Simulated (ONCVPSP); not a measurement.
# Plane-wave convergence, ONCV potential for polonium (Po)

| Quantity | Value |
| --- | --- |
| Element | Po (Z = 84) |
| Generator | ONCVPSP 4.0.1 |
| Type | optimised norm-conserving Vanderbilt (ONCV) |
| Functional | LDA (Perdew-Zunger) |
| Relativity | scalar-relativistic |
| Frozen core | [Kr] 4d10 4f14 |
| Valence charge | 24 |
| Reference configuration | 5s2 5p6 5d10 6s2 6p3.5 (charge +0.5) |
| Partial waves | 5s+6s: rc 1.35 bohr, ncon 4, nbas 8, qcut 8.6 1/bohr, 2 projectors; 5p+6p: rc 1.20 bohr, ncon 4, nbas 8, qcut 14.3 1/bohr, 3 projectors, debl 1.5 Ha; 5d: rc 1.65 bohr, ncon 3, nbas 8, qcut 10.9 1/bohr, 1 projector |
| Local potential | polynomial inside 1.05 bohr (lpopt 5, dvloc0 -1 Ha) |
| Core correction | Teter function, fcfact 4, rcfact 1.25 |

Problem. For each optimised wave give the share of its norm inside rc, the residual kinetic energy above qcut (Ha) and the cutoffs (Ha) for errors of 10, 1, 0.1 and 0.01 mHa per electron.

Solution.

```json
{"wave": "5s", "norm inside rc": "0.969", "residual KE": "3.9e-05", "10 mHa": "24.1", "1 mHa": "30.1", "0.1 mHa": "34.8", "0.01 mHa": "85.9"}
{"wave": "6s", "norm inside rc": "0.126", "residual KE": "1.0e-04", "10 mHa": "23.7", "1 mHa": "31.1", "0.1 mHa": "37.6", "0.01 mHa": "107.5"}
{"wave": "5p", "norm inside rc": "0.831", "residual KE": "5.9e-08", "10 mHa": "48.5", "1 mHa": "61.0", "0.1 mHa": "71.7", "0.01 mHa": "80.4"}
{"wave": "6p", "norm inside rc": "0.043", "residual KE": "3.1e-09", "10 mHa": "36.9", "1 mHa": "52.8", "0.1 mHa": "65.3", "0.01 mHa": "75.7"}
{"wave": "p projector 3", "norm inside rc": "0.036", "residual KE": "5.8e-09", "10 mHa": "38.1", "1 mHa": "53.8", "0.1 mHa": "66.1", "0.01 mHa": "76.0"}
{"wave": "5d", "norm inside rc": "0.869", "residual KE": "2.4e-09", "10 mHa": "23.7", "1 mHa": "30.0", "0.1 mHa": "35.5", "0.01 mHa": "40.3"}
```

The occupied waves need 61 Ha and 72 Ha for 1 and 0.1 mHa.

Cost: the ONCVPSP run behind this took 5.3 s of wall time on one thread (processor not recorded).
